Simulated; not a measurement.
Program: an electronic-structure code.

input.yaml

```yaml
crystal:
  periodic: [false, false, false]
  atoms:
    - { symbol: Ge, position_ang: [-0.737909, -0.217625, -1.325958] }
    - { symbol: F, position_ang: [-0.31945, -1.288338, 0.011592] }
    - { symbol: H, position_ang: [-0.367132, 1.201667, -0.871747] }
    - { symbol: H, position_ang: [-2.248047, -0.399434, -1.553644] }
    - { symbol: H, position_ang: [0.097473, -0.699496, -2.524198] }
    - { symbol: H, position_ang: [0.440049, -0.272137, 1.736101] }
    - { symbol: Se, position_ang: [0.886675, 0.877499, 2.546311] }
    - { symbol: H, position_ang: [2.248342, 0.797866, 1.981543] }
basis:
  gaussian: { orbitals: def2-SVP }
hamiltonian:
  xc: b3lyp
  dispersion: d4
neb:
  order_check: false
  images: 5
  f_tol: 0.5
  max_iterations: 8
  final_atoms:
    - { symbol: Ge, position: [-0.38731007, 0.51579732, -0.82110828] }
    - { symbol: F, position: [-0.14990556, -2.23326801, 0.76820873] }
    - { symbol: H, position: [-0.34003342, 1.86759711, -1.55994963] }
    - { symbol: H, position: [-1.82924345, 0.00677398, -0.70658927] }
    - { symbol: H, position: [0.55128599, -0.50124123, -1.48154936] }
    - { symbol: H, position: [0.10577997, -1.46827133, 1.25043665] }
    - { symbol: Se, position: [0.31093748, 0.8572859, 1.45633579] }
    - { symbol: H, position: [1.73849006, 0.95532827, 1.09421537] }
  initial_path: idpp
```

Run as:

```bash
$ dft run input.yaml --threads 2 --pin off --max-ram 3072MiB --backend cpu --events-out ev --progress --plain --runs-dir out
```

Question: What happens when this is run?

Answer: The input was rejected before any iteration.

```
Error: 8 input errors — fix all and re-run
  1. invalid value for `neb.final_atoms`: atom 0 takes position alone, and under basis.gaussian position_ang alone
  2. invalid value for `neb.final_atoms`: atom 1 takes position alone, and under basis.gaussian position_ang alone
  3. invalid value for `neb.final_atoms`: atom 2 takes position alone, and under basis.gaussian position_ang alone
  4. invalid value for `neb.final_atoms`: atom 3 takes position alone, and under basis.gaussian position_ang alone
  5. invalid value for `neb.final_atoms`: atom 4 takes position alone, and under basis.gaussian position_ang alone
  6. invalid value for `neb.final_atoms`: atom 5 takes position alone, and under basis.gaussian position_ang alone
  7. invalid value for `neb.final_atoms`: atom 6 takes position alone, and under basis.gaussian position_ang alone
  8. invalid value for `neb.final_atoms`: atom 7 takes position alone, and under basis.gaussian position_ang alone
```

Cost: the B3LYP-D4/def2-SVP path search behind this (8 atoms in its input) lasted 0.03 s of wall time on 2 threads of AMD EPYC 9R14 (Zen 4). The host was shared, and the program was a development build.
